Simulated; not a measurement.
Values are calculated unless marked as measured or tabulated.
Polarisability of the seaborgium ion Sg5+, [Rn] 5f14 6d1, at imaginary frequency. Level of theory: non-relativistic Kohn-Sham, LB94 model potential, spin-polarised, spherical densities, point nucleus; open shells are filled with parallel spins first (spin-orbit coupling, left out, can overturn this in heavy ions); relativity is left out, which matters for an element this heavy (a radial shooting solver on a logarithmic mesh with Libxc functionals). Response by self-consistent Sternheimer equations with the Hartree and adiabatic LDA kernel.

w (hartree),alpha1(iw) (bohr^3)
0.00266,4.330
0.0143,4.330
0.0360,4.328
0.0697,4.320
0.118,4.300
0.186,4.256
0.280,4.167
0.413,3.999
0.605,3.706
0.892,3.236
1.35,2.569
2.12,1.776
3.59,1.024
6.94,0.4470
17.5,0.1106

Static values: alpha1 = 4.330 bohr^3 (0.6417 angstrom^3; uncoupled 7.618). C6 = 24.89, triple-dipole C9 = 74.66 atomic units. One-pole (London) frequency 4 C6 / (3 alpha1^2) = 1.770 hartree, against 2.301 for minus the highest occupied eigenvalue.

Timing: the calculation behind this took 2.7 s (wall time) on one thread (processor not recorded).
